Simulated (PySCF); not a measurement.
# A survey of ³¹P NMR shifts

Averaged over atoms made equivalent by symmetry, fast rotation or ring inversion, non-relativistic, a single conformation, no solvent model. GIAO PBE0/pcSseg-1 shieldings; coordinates at the GFN2-xTB level; PySCF 2.14.

Shieldings were converted by a linear fit to measured shifts: ³¹P (scatter 18.1 ppm rms vs H3PO4, solution or neat liquid). A few per cent of atoms miss by over 2 rms, more outside the fitted compound classes.

Q: Give the ³¹P shifts of `C#C[P@@](=O)(O)C1CC1`, `COc1oc(C)cp1`.

A: 
```
            compound                                     environment  δ (ppm)
C#C[P@@](=O)(O)C1CC1                   phosphorus bonded to 2 C, 2 O     13.4
        COc1oc(C)cp1  phosphorus bonded to 2 C, in a 5-membered ring     11.4
```

Q: Order these by ³¹P shift, lowest first.
A. C=C[P@](=O)(O)C#CC
B. COP1(=O)OCCO1
C. C#Cc1ccpcc1
D. C#Cc1ccccp1

A: A (2.0 ppm, phosphorus bonded to 2 C, 2 O), B (21.3 ppm, phosphorus bonded to 4 O, in a 5-membered ring), C (203.3 ppm, phosphorus bonded to 2 C, in a 6-membered ring), D (222.0 ppm, phosphorus bonded to 2 C, in a 6-membered ring).

Time and hardware: 6 timed runs behind this (PBE0/pcSseg-1 NMR shielding; inputs of 13 to 15 atoms) took 21 to 80 s of wall time each (median 30 s), on one thread of Arm Neoverse V1 or Arm Neoverse V2 (where recorded). Some hosts were shared, so the times are rough.
